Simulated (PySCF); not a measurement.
Predicted microwave data (PBE0/pcSseg-1 in PySCF (dipole) on a GFN2-xTB geometry, gas phase) for one isomer of C7H13O2P:

| Property | Result |
| --- | --- |
| Rotational constants | A = 1717, B = 840.7, C = 676.1 MHz |
| Dipole components | \|μa\| = 3.19 D, \|μb\| = 0.14 D, \|μc\| = 1.79 D |
| Inertial defect | -147.99 u·Å² |
| κ | -0.68 |

**Question.** Which candidate fits, each taken in the one conformer that was computed?
A. `[CH2:1]=[C:2]([CH3:3])[P:4]1(=[O:5])[CH2:6][CH2:7][O:8][CH2:9][CH2:10]1` with C1–C2–P4–O5 180°, C2–P4–C6–C7 -165°, P4–C6–C7–O8 63°, C6–C7–O8–C9 -70°, C7–O8–C9–C10 70°
B. `[CH:1]#[C:2][CH2:3][P@@:4](=[O:5])([OH:6])[C:7]([CH3:8])([CH3:9])[CH3:10]` with C2–C3–P4–O5 -164°, C3–P4–O6–H -118°
C. `[CH3:1][CH2:2][P@@:3](=[O:4])([OH:5])[C:6]1=[CH:7][CH2:8][CH2:9][CH2:10]1` with C1–C2–P3–O4 64°, C2–P3–O5–H -133°, C2–P3–C6–C7 122°, C6–C7–C8–C9 -12°, C7–C8–C9–C10 19°, C8–C9–C10–C6 -19°, P3–C6–C10–C9 -168°
D. `[CH3:1]/[CH:2]=[CH:3]/[P:4]1(=[O:5])[CH2:6][CH2:7][O:8][CH2:9][CH2:10]1` with C2–C3–P4–O5 0°, C3–P4–C6–C7 165°, P4–C6–C7–O8 -63°, C6–C7–O8–C9 70°, C7–O8–C9–C10 -70°
E. `[O:1]=[P@:2]([OH:3])([CH:4]1[CH2:5][CH2:6][CH2:7]1)[CH:8]1[CH2:9][CH2:10]1` with O1–P2–O3–H 179°, O1–P2–C4–C5 45°, O1–P2–C8–C9 19°, P2–C4–C5–C6 -99°, C4–C5–C6–C7 -12°, C5–C6–C7–C4 12°, P2–C8–C9–C10 -104°
F. `[CH3:1][O:2][C:3]1=[C:4]([CH3:5])[CH2:6][P@:7]([CH3:8])(=[O:9])[CH2:10]1` with C1–O2–C3–C4 160°, C3–C4–C6–P7 -18°, C4–C6–P7–C8 -83°, C6–P7–C10–C3 -23°, O2–C3–C10–P7 -161°

**Answer.** F. It is COC1=C(C)C[P@](C)(=O)C1, an asymmetric top, point group C1. The candidates at the same level (rigid rotor, commonest isotopes):

```csv
SMILES,A (MHz),B (MHz),C (MHz),μa (D),μb (D),μc (D),Δ (u·Å²),point group,rotor
CC[P@@](=O)(O)C1=CCCC1,1761,789.4,741.7,1.96,1.15,1.82,-245.87,C1,near-prolate asymmetric top
C#CC[P@@](=O)(O)C(C)(C)C,1519,996.2,832.6,0.59,2.00,0.54,-233.08,C1,asymmetric top
COC1=C(C)C[P@](C)(=O)C1,1717,840.7,676.1,3.19,0.14,1.79,-147.99,C1,asymmetric top
O=[P@](O)(C1CCC1)C1CC1,2070,878.7,755.9,0.17,0.91,4.71,-150.79,C1,asymmetric top
C=C(C)P1(=O)CCOCC1,2136,810.2,786.2,1.05,2.71,0.00,-217.60,Cs,near-prolate asymmetric top
C/C=C/P1(=O)CCOCC1,2708,631.2,608.7,1.75,0.00,2.73,-156.96,Cs,near-prolate asymmetric top
```

`C/C=C/P1(=O)CCOCC1` has A 58 % too high; `C#CC[P@@](=O)(O)C(C)(C)C` has C 23 % too high; `O=[P@](O)(C1CCC1)C1CC1` has A 21 % too high; `CC[P@@](=O)(O)C1=CCCC1` has C 10 % too high; `C=C(C)P1(=O)CCOCC1` has A 24 % too high. No structure here is proved a minimum.

Cost: 6 timed runs behind this (PBE0/pcSseg-1 NMR shielding; inputs of 23 atoms) took 55 s to 2.8 min of wall time each (median 1.8 min), on one thread of Arm Neoverse V1 or Arm Neoverse V2 (where recorded). Some hosts were shared, so the times are rough.
